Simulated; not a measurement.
System: AlN, net charge 0, triplet state. 
Structure (B3LYP-D3(BJ)/def2-TZVP minimum search):
```
Al
N 1 1.7925
```
Charge 0, spin multiplicity 3.

Wanted: vertical electron affinity (to the doublet state of charge -1; a negative value means that the extra electron is unbound and the number depends on the basis; each state is the SCF solution reached for its spin; the UHF <S^2> is 1.49 for the doublet (pure: 0.75); for the doublet T1 is 0.121; for the triplet the Hartree-Fock reference is unstable and T1 is 0.061), in eV. Conventions: valence correlation only, UHF/UKS for unpaired electrons, spin-orbit terms neglected. No relativistic terms. Anions need diffuse functions: plain sets have none, and the def2-D sets add few, on some elements no p functions. 

```tsv
level	program	vertical electron affinity (eV)
PBE/def2-TZVPD	unnamed code	1.87
r2SCAN/def2-TZVPD	unnamed code	[?]
B3LYP/def2-TZVPD	unnamed code	1.79
BHLYP/def2-TZVPD	unnamed code	1.48
CAM-B3LYP/def2-TZVPD	unnamed code	1.80
wB97X-V/def2-TZVPD	unnamed code	1.79
CCSD/def2-SVPD	unnamed code	1.48
CCSD/aug-cc-pV(T+d)Z	unnamed code	1.63
CCSD/def2-TZVPPD	unnamed code	[?]
CCSD/def2-QZVPPD	unnamed code	[?]
CCSD(T)/aug-cc-pV(D+d)Z	unnamed code	[?]
CCSD(T)/def2-SVPD	unnamed code	1.64
CCSD(T)/aug-cc-pV(T+d)Z	unnamed code	1.83
CCSD(T)/def2-QZVPPD	unnamed code	1.84
```

Fill in the missing entries.


- r2SCAN/def2-TZVPD, vertical electron affinity (eV): 1.77
- CCSD/def2-TZVPPD, vertical electron affinity (eV): 1.65
- CCSD/def2-QZVPPD, vertical electron affinity (eV): 1.72
- CCSD(T)/aug-cc-pV(D+d)Z, vertical electron affinity (eV): 1.75
